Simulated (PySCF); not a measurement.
# Energy profile

The step: CH₃BClF ([CH3][B]([F])[Cl]) → CH₂BCl ([CH2][B][Cl]) + HF; bonds formed: F2–H4; bonds broken: B1–F2, C3–H4 (atoms numbered as in the saddle structure below).

B1  (0.357, 0.252, 0.538)
F2  (0.438, -1.470, 0.610)
C3  (-0.568, 0.401, -0.528)
H4  (0.207, -1.144, -0.339)
Cl5  (1.573, 0.928, 1.533)
H6  (-0.603, 1.307, -1.122)
H7  (-1.404, -0.274, -0.692)
(Å)

Electronic energies by CCSD(T) at an estimated basis limit (MP2 extrapolated from triple and quadruple zeta, plus CCSD(T) − MP2 in triple zeta), on PBE0-D4/def2-TZVP structures; CH3BClF, closed shell; no counterpoise correction. PySCF 2.14 with density fitting (its default auxiliary sets; JK sets also for MP2 and CCSD(T)); basis: def2-TZVPP and def2-QZVPP; cores frozen in the correlated methods. Extrapolation: Hartree–Fock as exp(−7.88 √X), correlation as X^−2.97.

**Question.** Give the profile in kcal/mol, counted from the start structure. (Judge from chemistry; the value comes from the calculation.)

**Answer.** By the calculation:
| point | kcal/mol |
| --- | --- |
| start structure | 0.00 |
| saddle | 92.32 |
| end structure | 80.42 |
| separated: CH2BCl (linked as [CH2][B][Cl]; B1, C3, Cl5, H6, H7; singlet) + HF (F2, H4; singlet) | 87.20 |

No T1 diagnostic of these runs exceeds 0.013. The start structure is not quite a true minimum (one mode of 45i cm⁻¹).

For scale, one of the runs: CCSD(T)/def2-TZVPP, 177 basis functions, launched by `OMP_NUM_THREADS=4 python run.py`. Hardware: 4 CPU threads of an Arm Neoverse V2, shared host. Wall time 3.6 min; peak host memory 1.8 GiB.
